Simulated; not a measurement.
Numerical settings for neutral nobelium, [Rn] 5f14 7s2. Calculated with a radial shooting solver on a logarithmic mesh with Libxc functionals: scalar-relativistic Kohn-Sham, PBE, spin-polarised, spherical densities, point nucleus. The defaults (mesh step 0.008 in ln r, mesh end at 40 bohr or more with all orbitals vanishing there, Anderson mixing 0.5 over 9 steps, residual threshold near 1e-9 with the energy settled to 1e-9 hartree or 1e-11 of itself, here a cap of 95 iterations) give E = -36592.493 hartree and 7s at -4.128 eV in 16 iterations. Run on one thread of a shared host, so times are rough (Arm Neoverse N1): 0.56 s of CPU time, 0.56 s wall, 16 iterations on 2728 mesh points. Changes against that run (0 stands for a change within the tolerance of the run):

| setting | iterations | converged | E (mhartree) | e(7s) (meV) | CPU (s) |
|---|---|---|---|---|---|
| mesh step in ln r 0.003 | 16 | yes | 0 | 0 | 1.4 |
| mesh step in ln r 0.05 | 16 | yes | +0.628 | +0.00658 | 0.13 |
| mesh step in ln r 0.03 | 16 | yes | +0.0269 | 0 | 0.18 |
| mesh end (bohr) 400 | 16 | yes | 0 | 0 | 0.57 |
| mesh end (bohr) 1 | 14 | level above zero | +4.7e+05 | +1.8e+06 | 0.38 |
| residual threshold 0.001 | 10 | yes | +0.00549 | -2.79 | 0.41 |
| residual threshold 1e-16 | 95 | no | 0 | 0 | 1.4 |
| mixing 0.01 | 95 | no | 0 | 0 | 3.2 |
| linear mixing, mixing 1 | 95 | no | +7.72e+05 | -1.15e+06 | 10 |
| linear mixing, mixing 0.05 | 95 | no | -23.6 | -11.2 | 3 |
| mixing history 20 | 20 | yes | 0 | 0 | 0.66 |
| iteration cap 5 | 5 | no | +15.6 | -161 | 0.22 |

Settled on a wrong energy, with an occupied level pushed above zero by the early mesh end: mesh end (bohr) 1 (+470 hartree). Apart from these: no run marked as converged misses the energy by more than 1 mhartree. A mesh that ends early acts as a hard wall.
